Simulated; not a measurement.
Values are calculated unless marked as measured or tabulated.
All-electron atom: Ac V in [Hg] 6p5.

Code: a radial shooting solver on a logarithmic mesh with Libxc functionals. Model: Dirac Kohn-Sham, PBEsol, spin-unpolarised, spherical densities, finite nucleus; open shells fill j = l - 1/2 first; Fermi nuclear charge, rms radius 5.6697 fm.

Energy parts (hartree):
| part | energy |
|---|---|
| total | -25764.0743 |
| kinetic | 30987.7767 |
| electron-nucleus | -65884.2459 |
| Hartree | 9575.1740 |
| exchange-correlation | -442.7791 |

Orbitals (lengths in bohr, moments of r in powers of bohr; <r^-3> diverges for s and p1/2; r(90%) holds 90 % of the orbital's charge):
| orbital | occ. | eigenvalue (hartree) | r(90%) | <r^-3> | <1/r> | <r^4> |
|---|---|---|---|---|---|---|
| 1s1/2 | 2 | -3923.271 | 0.0265 | - | 115.6 | 2.339e-07 |
| 2s1/2 | 2 | -724.6386 | 0.0939 | - | 29.02 | 0.00003226 |
| 2p1/2 | 2 | -698.6642 | 0.0815 | - | 29.00 | 0.00001860 |
| 2p3/2 | 4 | -579.3103 | 0.0945 | 31320 | 21.93 | 0.00003336 |
| 3s1/2 | 2 | -181.6302 | 0.228 | - | 10.59 | 0.001151 |
| 3p1/2 | 2 | -169.6962 | 0.220 | - | 10.51 | 0.0009808 |
| 3p3/2 | 4 | -142.4465 | 0.244 | 7656 | 8.647 | 0.001503 |
| 3d3/2 | 4 | -123.0781 | 0.219 | 1358 | 8.551 | 0.0009605 |
| 3d5/2 | 6 | -117.4533 | 0.226 | 1064 | 8.162 | 0.001087 |
| 4s1/2 | 2 | -46.06868 | 0.484 | - | 4.534 | 0.02386 |
| 4p1/2 | 2 | -40.72512 | 0.488 | - | 4.427 | 0.02450 |
| 4p3/2 | 4 | -33.74082 | 0.539 | 1979 | 3.784 | 0.03635 |
| 4d3/2 | 4 | -25.09833 | 0.551 | 326.3 | 3.600 | 0.03911 |
| 4d5/2 | 6 | -23.80299 | 0.566 | 249.3 | 3.464 | 0.04372 |
| 4f5/2 | 6 | -12.47392 | 0.587 | 59.84 | 3.181 | 0.05054 |
| 4f7/2 | 8 | -12.14760 | 0.595 | 56.23 | 3.129 | 0.05342 |
| 5s1/2 | 2 | -10.88034 | 1.01 | - | 1.982 | 0.4596 |
| 5p1/2 | 2 | -8.86281 | 1.07 | - | 1.871 | 0.5652 |
| 5p3/2 | 4 | -7.29009 | 1.18 | 443.6 | 1.635 | 0.8489 |
| 5d3/2 | 4 | -4.33649 | 1.38 | 58.59 | 1.406 | 1.553 |
| 5d5/2 | 6 | -4.10802 | 1.42 | 44.16 | 1.357 | 1.755 |
| 5f5/2 | 0 | -1.20500 | 2.47 | 4.198 | 0.8327 | 15.84 |
| 5f7/2 | 0 | -1.18343 | 2.52 | 3.879 | 0.8166 | 16.97 |
| 6s1/2 | 2 | -2.71077 | 2.22 | - | 0.8423 | 10.63 |
| 6p1/2 | 2 | -2.12784 | 2.47 | - | 0.7531 | 16.26 |
| 6p3/2 | 3 | -1.85010 | 2.73 | 77.98 | 0.6685 | 24.28 |
| 7s1/2 | 0 | -1.03207 | 4.52 | - | 0.3992 | 184.9 |

The highest occupied level is 6p3/2 at -50.344 eV. For comparison, the ionisation energy in NIST's Atomic Spectra Database is 55 eV (theoretical). In exact Kohn-Sham theory the highest level is minus the ionisation energy, but local and semilocal functionals leave it too shallow, through self-interaction and a potential that decays too fast; potentials with the right tail come closer. The electron density at the nucleus is 4.839e+06 e/bohr^3. The density falls to 0.001 e/bohr^3 at r = 3.52 bohr.

Beside tabulated values, note that spin-unpolarised runs miss the spin-polarisation part of the exchange energy of open shells.

Run time: the calculation behind this needed 0.24 s of wall time on one thread of Arm Neoverse N1. The host was shared with other jobs.
